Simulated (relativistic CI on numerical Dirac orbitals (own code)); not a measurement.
Calculated at this level of theory: Dirac-Coulomb-Breit CI, separate exchange-only KLI orbitals for each configuration, model QED, unscaled Slater integrals (own radial code, finite nucleus).

The strongest absorption lines from the ground level of an ion, among the configurations computed and to levels below about 44400 eV (vacuum wavelength in Å, gf): 0.2818 (0.19), 0.3383 (0.064), 0.3439 (0.68), 0.3759 (0.27), 0.3944 (0.42), 0.5188 (2.1), 0.5347 (0.19), 0.6528 (0.31).

Question: Which ion is it?
A. Bk LXXXVIII
B. Mc CVI
C. Sg XCVII
D. Mc CIV

Answer: B. Mc CVI has 10 electrons and the ground level 2s²2p⁶ ¹S0; the strongest line goes to 2s²2p⁵3d ¹P°1. The pattern of lines fixes the number of electrons, and along that sequence the line energies rise steadily with the charge (about as its square where n changes within one kind of shell, about linearly where n is kept but much faster in heavy ions where fine structure, which grows about as Z⁴, sets the gap, and irregularly where shells cross), which fixes Z. Configurations outside the model, such as inner-shell arrays, can give stronger lines. At this charge energies of transitions that change n are usually good to better than 1 %, and those within a shell (Δn = 0) to a few per cent.

LS names give the leading component of a level, which can be under half, so a name can repeat, a term be missing and a line seem to break the LS rules.

Timing: the calculation behind this took 2.4 s of wall time on one thread (processor not recorded).
